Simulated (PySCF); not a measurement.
**Adding and removing an electron: LiAt**

r²SCAN; Li def2-SVPD, At def2-SVPD with ECP60; scalar-relativistic core potentials (PySCF 2.14). Neutral (UKS): singlet (closed shell), Re = 2.500 Å, ωe = 454 cm⁻¹, De = 3.55 eV, HOMO -5.26 eV, LUMO -1.38 eV.

LiAt⁻ (UKS): doublet (σ ↑), Re = 2.685 Å, ωe = 317 cm⁻¹. The energies at the minima are -270.18236 hartree for LiAt and -270.21080 for LiAt⁻.

(1) Work out the adiabatic electron affinity, without and with harmonic zero-point energies (1 hartree = 27.2114 eV, 1 eV = 8065.5 cm⁻¹), and the change of the bond length.

Spin–orbit coupling is left out, which matters for elements this heavy, above all for dissociation energies. The highest Kohn–Sham level is positive in this anion. Much of that is self-interaction error, but it also means that the finite basis helps to hold the extra electron. States were picked by a PBE0 search and need not be the measured ground states.

## Answers

(1) At r²SCAN: 0.02844 hartree = 0.774 eV between the minima; the zero-point term (454.0 − 317.0)/2 cm⁻¹ = +0.008 eV makes it 0.782 eV. Re changes by +18.5 pm against the neutral. The electron enters a σ orbital; in so polar a molecule the change of length follows mostly from the change of the ionic charges.
